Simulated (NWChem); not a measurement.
InH4SCl; SMILES of its parts S.[Cl][InH2]

```xyz
7

In     0.6730     0.4253    -0.0063
H      1.3474     0.5013    -1.5816
H      1.3289     0.4428     1.5817
Cl    -1.6603     1.0605    -0.0052
S     -0.3420    -2.2467    -0.0460
H     -0.4603    -2.3286     1.2978
H     -1.4947    -1.5361    -0.1657
```
Atoms are numbered in this order, from 1.

All runs: NWChem. Medium grid unless said otherwise, to which SCAN and Minnesota functionals are sensitive. Geometry: optimised at PBE0/def2-SVP. def2 effective core potentials on In; no spin-orbit coupling. B3LYP is NWChem's, with the RPA form of VWN correlation.

Question: Order these by “dipole (D)”, lowest first: PBE/def2-SVP; PW6B95/def2-SVP; r2SCAN0/def2-SVP.

Answer: PBE/def2-SVP (3.16), PW6B95/def2-SVP (3.24), r2SCAN0/def2-SVP (3.29)
